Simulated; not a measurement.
Neutral copernicium, configuration [Rn] 5f14 6d10 7s2 (a chosen configuration; the ground configuration is not known). Method: scalar-relativistic Kohn-Sham, LDA (Slater exchange, Perdew-Wang correlation), spin-polarised, spherical densities, point nucleus; hard spherical wall at 5 bohr; computed with a radial shooting solver on a logarithmic mesh with Libxc functionals.

Normalised radial functions P(r) = r R(r), r in bohr:

```
   r/bohr * 7s, o 6d, + 7p (the largest magnitude, 0.852, reaches the edge; | marks zero, & curves that meet)
 0.001089                             & *
 0.001464                             & *
 0.001968                             & *
 0.002646                             & *
 0.003558                             & *
 0.004784                             o+*
 0.006431                             o&
 0.008647                             o&
  0.01163                            *o +
  0.01563                           * |o+
  0.02101                          *  | o+
  0.02825                          *  | +o
  0.03799                            *|+  o
  0.05107                            +| *   o
  0.06866                          +  |   *  o
  0.09231                          +  |  * o
   0.1241                            &+
   0.1669                     o *     |   +
   0.2243                     o    *  |   +
   0.3016                            +o    *
   0.4055                       +     |      *   o
   0.5452                          &  |           o
    0.733                 *         o |      +
   0.9855          o             *    |         +
    1.325  o                          | +        *
    1.781     o            +          |                      *
    2.395        +    o               |                      *
     3.22       +             o       |              *
    4.329                   +       o |    *
```

7s: eigenvalue -8.355 eV, 6 radial nodes at r = 0.00998, 0.0443, 0.116, 0.250, 0.507, 1.09 bohr, <r> = 2.31 bohr, 90 % of the charge inside 3.31 bohr. 6d: eigenvalue -6.920 eV, 3 radial nodes at r = 0.118, 0.302, 0.709 bohr, <r> = 1.73 bohr, 90 % of the charge inside 2.64 bohr. 7p (empty): eigenvalue 3.296 eV, 5 radial nodes at r = 0.0453, 0.128, 0.285, 0.600, 1.40 bohr, <r> = 2.88 bohr, 90 % of the charge inside 3.87 bohr.

Run time: the run behind this took 0.43 s of wall time on one thread (processor not recorded).
